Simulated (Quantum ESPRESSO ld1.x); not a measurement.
Md XXXIII, configuration [Xe] 4f14 5d1. All-electron calculation, Dirac Kohn-Sham, relativistic LDA (MacDonald-Vosko exchange, VWN5 correlation), spin-unpolarised, spherical densities, point nucleus; open shells fill j = l - 1/2 first. Program: ld1.x of Quantum ESPRESSO 7.5.

Radial electron density D(r) = 4 pi r^2 rho(r):

```
   r/bohr * D(r) (the largest magnitude, 198, reaches the edge; | marks zero)
0.0009808 |          *
 0.001124 |           *
 0.001287 |             *
 0.001475 |                *
  0.00169 |                  *
 0.001936 |                     *
 0.002236 |                        *
 0.002562 |                           *
 0.002935 |                               *
 0.003362 |                                  *
 0.003852 |                                     *
 0.004413 |                                        *
 0.005056 |                                          *
 0.005793 |                                            *
 0.006637 |                                             *
 0.007604 |                                             *
 0.008711 |                                            *
 0.009981 |                                           *
  0.01143 |                                         *
   0.0131 |                                        *
  0.01501 |                                       *
   0.0172 |                                       *
   0.0197 |                                         *
  0.02257 |                                            *
  0.02586 |                                                *
  0.02963 |                                                    *
  0.03394 |                                                      *
   0.0392 |                                                      *
  0.04491 |                                                    *
  0.05145 |                                                *
  0.05895 |                                             *
  0.06753 |                                            *
  0.07737 |                                               *
  0.08864 |                                                   *
   0.1016 |                                                      *
   0.1164 |                                                    *
   0.1333 |                                              *
   0.1527 |                                       *
    0.175 |                                  *
   0.2005 |                                   *
   0.2297 |                                      *
   0.2631 |                                       *
   0.3015 |                                  *
   0.3454 |                           *
   0.3957 |                  *
   0.4533 |             *
   0.5194 |          *
    0.595 |       *
   0.6872 |    *
   0.7873 |  *
    0.902 |*
    1.033 *
    1.184 *
    1.356 *
    1.554 *
     1.78 *
```

D(r) has 4 maxima, at r = 0.00731, 0.0365, 0.104, 0.253 bohr, and minima at 0.0157, 0.0649, 0.184 bohr, inside which lie 2.12, 10.80, 30.40 electrons.

Timing: the calculation behind this took 0.82 s (wall time) on one thread of Intel Xeon at 2.6 GHz. The host was shared with other jobs.
